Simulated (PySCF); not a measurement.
C2H4ClNSi. Atoms are numbered in the order given.

```xyz
9

Cl     1.9572    -0.2195    -0.2133
Si     0.0663     0.1456     0.5470
C     -1.1922     1.1430    -0.4230
N     -2.0585     0.1946    -0.4824
C     -1.3833    -0.9941     0.0890
H      0.2476     0.5101     1.9827
H     -1.4103     2.1465    -0.8127
H     -1.9842    -1.4773     0.8756
H     -1.1909    -1.7412    -0.6969
```
Charge 0, spin multiplicity 1.

Coordinates come from a PBE0-D3(BJ)/def2-SVP optimisation. The structure was generated by enumeration; whether it is a known compound was not checked.

These are PBE/def2-TZVP (PySCF) values and carry that method's errors.

ESP charges are fitted to the potential on shells at 1.4 to 2.0 van der Waals radii. Atomic charges (e):

```csv
atom,ESP fit,IAO,Mulliken,Löwdin,meta-Löwdin
Cl1,-0.11,-0.29,-0.22,0.22,-0.27
Si2,0.00,0.84,0.33,-0.02,0.70
C3,0.24,-0.26,-0.16,-0.31,-0.21
N4,-0.45,-0.22,-0.09,0.13,-0.18
C5,0.08,-0.45,-0.23,-0.38,-0.36
H6,0.02,-0.11,-0.01,-0.02,-0.08
H7,0.05,0.16,0.13,0.12,0.13
H8,0.07,0.16,0.12,0.13,0.13
H9,0.08,0.17,0.13,0.14,0.14
```

Computed Mayer and Wiberg (Löwdin basis) orders of the bonds:
```
bond     Mayer  Wiberg
-------  -----  ------
Cl1–Si2   1.17    1.84
Si2–C3    0.96    1.11
C3–N4     1.87    2.23
Si2–C5    0.98    1.09
N4–C5     0.98    1.29
Si2–H6    0.90    0.91
C3–H7     0.92    0.90
C5–H8     0.93    0.89
C5–H9     0.93    0.87
```
